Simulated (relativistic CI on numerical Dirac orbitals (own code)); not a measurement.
Method of calculation: Dirac-Coulomb-Breit CI, orbitals from a KLI potential per configuration, QED by a radiative potential, unscaled Slater integrals (own radial code, finite nucleus).

Configurations in the expansion (outside the closed core 1s2): 2s², 2s2p, 2p², 2p3s, 2p3p, 2s3s, 2s3p, 2s3d, 2s4s, 2s4p, 2s4d, 2s4f, 2s5s, 2s5p, 3s², 2s5d, 2s5f, 2s5g, 3s3p, 3p². Levels of other configurations are missing.

At this charge energies of transitions that change n are usually good to better than 1 %, and those within a shell (Δn = 0) to a few per cent.

Outline of the computed level scheme of Bk XCIV. Lowest level of each configuration: 2s² ¹S0 at 0.0 eV; 2s2p ³P°0 at 289.0 eV; 2p² ³P0 at 787.1 eV; 2s3s ³S1 at 21256.4 eV; 2s3p ³P°1 at 21381.3 eV; 2p3s ³P°0 at 21601.7 eV; 2p3p ³D1 at 21672.4 eV; 2s3d ³D1 at 23021.3 eV; 2s4s ³S1 at 28416.9 eV.

Some strong electric-dipole decays among the lowest 36 levels: 2s3d ³D2 → 2s2p ³P°1 (5.4e+15 s⁻¹); 2s3d ³D3 → 2s2p ³P°2 (5.1e+15 s⁻¹); 2s3d ¹D2 → 2s2p ¹P°1 (4.5e+15 s⁻¹); 2s3d ³D1 → 2s2p ³P°0 (3.5e+15 s⁻¹); 2p3p ³P0 → 2s2p ³P°1 (2.8e+15 s⁻¹); 2p3p ³P1 → 2s2p ³P°2 (2.3e+15 s⁻¹); 2p3p ³D1 → 2s2p ³P°1 (1.8e+15 s⁻¹); 2s3p ³P°1 → 2s² ¹S0 (1.8e+15 s⁻¹).

LS names give the leading component of a level, which can be under half, so a name can repeat, a term be missing and a line seem to break the LS rules.

The calculation behind this took 1.4 s (wall time) on one thread (processor not recorded).
